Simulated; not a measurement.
Values are calculated unless marked as measured or tabulated.
Pa3+, 88 electrons, occupied as [Rn] 5f2.

Level of theory: scalar-relativistic Kohn-Sham, Wu-Cohen GGA, spin-unpolarised, spherical densities, finite nucleus; Fermi nuclear charge, rms radius 5.6995 fm (a radial shooting solver on a logarithmic mesh with Libxc functionals).

Energy parts (eV):
total: -739813.57
kinetic: 865060.25
electron-nucleus: -1866427.02
Hartree: 274078.22
exchange-correlation: -12525.02

Orbitals (lengths in bohr, moments of r in powers of bohr; r(max) is where P^2 peaks):
| orbital | occ. | eigenvalue (eV) | r(max) | <r^2> |
|---|---|---|---|---|
| 1s | 2 | -112902.3 | 0.008292 | 0.0002702 |
| 2s | 2 | -21042.23 | 0.04914 | 0.004042 |
| 2p | 6 | -17564.75 | 0.04184 | 0.003591 |
| 3s | 2 | -5309.092 | 0.1390 | 0.02588 |
| 3p | 6 | -4340.370 | 0.1414 | 0.02763 |
| 3d | 10 | -3482.044 | 0.1155 | 0.02299 |
| 4s | 2 | -1359.020 | 0.3097 | 0.1199 |
| 4p | 6 | -1042.216 | 0.3304 | 0.1396 |
| 4d | 10 | -717.4018 | 0.3337 | 0.1527 |
| 4f | 14 | -371.3124 | 0.2907 | 0.1539 |
| 5s | 2 | -316.5276 | 0.6462 | 0.5199 |
| 5p | 6 | -219.2078 | 0.7177 | 0.6616 |
| 5d | 10 | -115.3894 | 0.8151 | 0.9340 |
| 6s | 2 | -67.8829 | 1.382 | 2.517 |
| 6p | 6 | -44.3122 | 1.645 | 3.713 |
| 5f | 2 | -24.3012 | 1.108 | 2.674 |

The highest occupied level is 5f at -24.301 eV. The electron density at the nucleus is 6.293e+06 e/bohr^3 (large components only).

The calculation behind this took 0.22 s of wall time on one thread (processor not recorded).
